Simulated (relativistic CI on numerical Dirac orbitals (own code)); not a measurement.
Level scheme of Fl⁹⁺

Method of calculation: Dirac-Coulomb-Breit CI, separate exchange-only KLI orbitals for each configuration, model QED (radiative potential, 1s self-energy scaled to tabulated hydrogen-like ionisation energies up to Z = 110 and extrapolated), unscaled Slater integrals (own radial code, finite nucleus).

Configurations in the expansion (outside the closed core [Xe] 4f14 5d10 5f14): 6s²6p⁶6d⁵, 6s²6p⁶6d⁴7s, 6s²6p⁶6d⁴6f, 6s²6p⁶6d⁴7p, 6s²6p⁶6d³7s7p, 6s²6p⁵6d⁶, 6s²6p⁶6d³6f7s, 6s²6p⁶6d⁴8s, 6s6p⁶6d⁶, 6s²6p⁶6d³7s², 6s²6p⁶6d²6f7s², 6s²6p⁶6d²7s²7p, 6s²6p⁶6d²7s²8s, 6p⁶6d⁷, 6p⁵6d⁸. Double excitations out of closed p, d and f shells are left out; levels of such configurations are missing from the list, as are those of other unlisted configurations, and high levels can miss mixing partners.

The lowest level is 6s²6p⁶6d⁵ ⁴P5/2, with 30 % of that term; Hund's rules for 6s²6p⁶6d⁵ give ⁶S with J = 5/2, of which the calculation keeps J, while another term leads.

```tsv
No.	Configuration	Term	J	E (eV)	%	Next component (%)	Landé g	jj configuration (%)
1	6s²6p⁶6d⁵	⁴P	5/2	0.0000	30	23 ⁶S	1.446	6d5/2 (86)
2	6s²6p⁶6d⁵	⁶S	5/2	3.6462	38	24 ²F	1.304	6d3/2^3 6d5/2^2 (79)
3	6s²6p⁶6d⁵	⁴G	7/2	5.4532	37	22 ²F	1.162	6d3/2^3 6d5/2^2 (98)
4	6s²6p⁶6d⁵	⁴D	3/2	5.5084	42	33 ⁴P	1.235	6d3/2^3 6d5/2^2 (95)
5	6s²6p⁶6d⁵	⁴G	11/2	5.9219	41	38 ²H	1.132	6d3/2^3 6d5/2^2 (96)
6	6s²6p⁶6d⁵	⁴G	9/2	6.3953	39	24 ²G	1.150	6d3/2^3 6d5/2^2 (92)
7	6s²6p⁶6d⁵	⁴D	5/2	6.5281	37	21 ²D	1.161	6d3/2^3 6d5/2^2 (83)
8	6s²6p⁶6d⁵	⁴P	1/2	6.6000	48	21 ²S	1.840	6d3/2^3 6d5/2^2 (79)
9	6s²6p⁶6d⁵	²F	7/2	7.4704	37	28 ²G	1.096	6d3/2^3 6d5/2^2 (93)
10	6s²6p⁶6d⁵	²D	3/2	8.9750	56	21 ⁴F	0.806	6d3/2^3 6d5/2^2 (71)
11	6s²6p⁶6d⁵	²D	5/2	8.9870	32	23 ⁴G	1.255	6d3/2^2 6d5/2^3 (78)
12	6s²6p⁶6d⁵	⁴D	7/2	10.0398	51	36 ⁴G	1.218	6d3/2^2 6d5/2^3 (95)
13	6s²6p⁶6d⁵	²I	11/2	10.4412	53	44 ⁴G	1.082	6d3/2^2 6d5/2^3 (97)
14	6s²6p⁶6d⁵	⁴G	9/2	10.5771	52	39 ²G	1.149	6d3/2^2 6d5/2^3 (91)
15	6s²6p⁶6d⁵	⁴D	1/2	10.5850	73	12 ²S	0.573	6d3/2^2 6d5/2^3 (92)
16	6s²6p⁶6d⁵	⁴P	3/2	11.0407	50	35 ⁴F	1.167	6d3/2^2 6d5/2^3 (92)
17	6s²6p⁶6d⁵	²F	5/2	11.2373	43	24 ⁴D	1.002	6d3/2^2 6d5/2^3 (90)
18	6s²6p⁶6d⁵	²I	13/2	11.3510	100		1.076	6d3/2^2 6d5/2^3 (100)
19	6s²6p⁶6d⁵	²G	7/2	12.3474	55	37 ²F	1.004	6d3/2^2 6d5/2^3 (96)
20	6s²6p⁶6d⁵	²H	9/2	12.3591	52	47 ⁴F	1.110	6d3/2^2 6d5/2^3 (99)
21	6s²6p⁶6d⁵	⁴F	5/2	12.5855	63	22 ²D	1.045	6d3/2^2 6d5/2^3 (94)
22	6s²6p⁶6d⁵	²D	3/2	13.0366	87	4 ⁴F	0.835	6d3/2^2 6d5/2^3 (70)
23	6s²6p⁶6d⁴7s	⁴P	1/2	13.1692	26	22 ⁶D	2.350	6d3/2^4 7s (61)
24	6s²6p⁶6d⁵	²S	1/2	13.4948	32	20 ²P	2.118	6d3/2^2 6d5/2^3 (42)
25	6s²6p⁶6d⁵	²G	7/2	13.5218	42	36 ²F	1.050	6d3/2^2 6d5/2^3 (87)
26	6s²6p⁶6d⁵	²G	9/2	14.8161	71	14 ²H	1.110	6d3/2^2 6d5/2^3 (89)
27	6s²6p⁶6d⁵	⁴P	5/2	15.2426	34	22 ²F	1.265	6d3/2 6d5/2^4 (85)
28	6s²6p⁶6d⁵	²D	3/2	16.4788	38	38 ²P	1.116	6d3/2^2 6d5/2^3 (61)
29	6s²6p⁶6d⁴7s	⁶D	3/2	16.5200	60	24 ⁴P	1.677	6d3/2^3 6d5/2 7s (77)
30	6s²6p⁶6d⁵	⁴F	7/2	16.5271	30	29 ²F	1.189	6d3/2 6d5/2^4 (95)
31	6s²6p⁶6d⁵	²D	5/2	16.8377	60	22 ²F	1.137	6d3/2^2 6d5/2^3 (63)
32	6s²6p⁶6d⁵	²P	3/2	17.0369	35	17 ⁴F	1.131	6d3/2 6d5/2^4 (54)
33	6s²6p⁶6d⁵	²H	11/2	17.1041	58	27 ²I	1.071	6d3/2 6d5/2^4 (97)
34	6s²6p⁶6d⁵	²G	9/2	17.9320	59	15 ²H	1.116	6d3/2 6d5/2^4 (87)
35	6s²6p⁶6d⁴7s	⁶D	5/2	18.2534	61	10 ⁴D	1.494	6d3/2^3 6d5/2 7s (63)
36	6s²6p⁶6d⁵	²D	5/2	18.5019	63	19 ²F	1.135	6d3/2 6d5/2^4 (60)
37	6s²6p⁶6d⁵	²G	7/2	18.7039	44	20 ²F	1.058	6d3/2 6d5/2^4 (64)
38	6s²6p⁶6d⁴7s	⁶D	7/2	18.9995	31	17 ⁴F	1.252	6d3/2^3 6d5/2 7s (56)
39	6s²6p⁶6d⁴7s	²P	1/2	19.0135	36	29 ⁴D	1.222	6d3/2^3 6d5/2 7s (74)
40	6s²6p⁶6d⁴7s	⁴F	9/2	19.0858	34	24 ⁶D	1.278	6d3/2^3 6d5/2 7s (83)
41	6s²6p⁶6d⁵	²P	1/2	20.0718	63	21 ²S	1.131	6d3/2 6d5/2^4 (70)
42	6s²6p⁶6d⁴7s	⁴H	7/2	20.3481	34	22 ²G	0.983	6d3/2^3 6d5/2 7s (81)
43	6s²6p⁶6d⁴7s	⁴D	3/2	20.7420	34	28 ⁴F	0.958	6d3/2^3 6d5/2 7s (84)
44	6s²6p⁶6d⁴7s	⁴G	5/2	21.1510	37	21 ²F	0.908	6d3/2^3 6d5/2 7s (80)
45	6s²6p⁶6d⁵	²D	3/2	22.0501	70	16 ²P	0.881	6d3/2 6d5/2^4 (84)
```

Energies count from the lowest computed level. Filled j subshells are mostly left out of the jj labels.

The mean weight of the leading LS term, summed over parents, in these 45 levels is 48 %, and that of the leading jj configuration (from the same eigenvectors) 81 %, so jj coupling describes them better and the LS labels are nominal.

At this charge energies of transitions that change n are usually good to better than 1 %, and those within a shell (Δn = 0) to a few per cent. Terms inside the open d or f shell come out 10 to 20 % too wide with unscaled integrals. Levels and lines within the n = 5 or 6 shells can be off by up to 10 % or somewhat more, and those that change n by about 2 %, since core polarisation is missing.

LS names give the leading component of a level, which can be under half, so a name can repeat, a term be missing and a line seem to break the LS rules.

Time and hardware: the calculation behind this took 3.9 s of wall time on one thread of Arm Neoverse N1. The host was shared with other jobs, which can slow a run.
